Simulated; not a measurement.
The argon ion Ar+, configuration [Ne] 3s2 3p5.

Calculated with a radial shooting solver on a logarithmic mesh with Libxc functionals: Dirac Kohn-Sham, exchange-only LDA, spin-unpolarised, spherical densities, point nucleus; open shells fill j = l - 1/2 first.

Energy parts (eV):
| part | energy |
|---|---|
| total | -14309.038 |
| kinetic | 14411.860 |
| electron-nucleus | -34046.689 |
| Hartree | 6075.362 |
| exchange | -749.571 |

Orbitals (lengths in bohr, moments of r in powers of bohr; r(max) is where P^2 peaks):
[
 {"orbital": "1s1/2", "occ.": "2", "eigenvalue (eV)": "-3121.631", "r(max)": "0.05620", "<r^4>": "0.0002546", "small-component weight": "4.10e-03"},
 {"orbital": "2s1/2", "occ.": "2", "eigenvalue (eV)": "-307.8348", "r(max)": "0.3396", "<r^4>": "0.07547", "small-component weight": "6.57e-04"},
 {"orbital": "2p1/2", "occ.": "2", "eigenvalue (eV)": "-243.2399", "r(max)": "0.2794", "<r^4>": "0.06553", "small-component weight": "6.38e-04"},
 {"orbital": "2p3/2", "occ.": "4", "eigenvalue (eV)": "-241.0118", "r(max)": "0.2813", "<r^4>": "0.06700", "small-component weight": "6.33e-04"},
 {"orbital": "3s1/2", "occ.": "2", "eigenvalue (eV)": "-35.1239", "r(max)": "1.163", "<r^4>": "7.963", "small-component weight": "1.16e-04"},
 {"orbital": "3p1/2", "occ.": "2", "eigenvalue (eV)": "-20.8855", "r(max)": "1.256", "<r^4>": "15.18", "small-component weight": "9.15e-05"},
 {"orbital": "3p3/2", "occ.": "3", "eigenvalue (eV)": "-20.6851", "r(max)": "1.263", "<r^4>": "15.51", "small-component weight": "9.06e-05"}
]

The highest occupied level is 3p3/2 at -20.685 eV. For comparison, the ionisation energy in NIST's Atomic Spectra Database is 27.630 eV (measured). In exact Kohn-Sham theory the highest level is minus the ionisation energy, but local and semilocal functionals leave it too shallow, through self-interaction and a potential that decays too fast; potentials with the right tail come closer. The density falls to 0.001 e/bohr^3 at r = 3.47 bohr.

Beside tabulated values, note that spin-unpolarised runs miss the spin-polarisation part of the exchange energy of open shells.

The run behind this needed 0.09 s of wall time on one thread (processor not recorded).
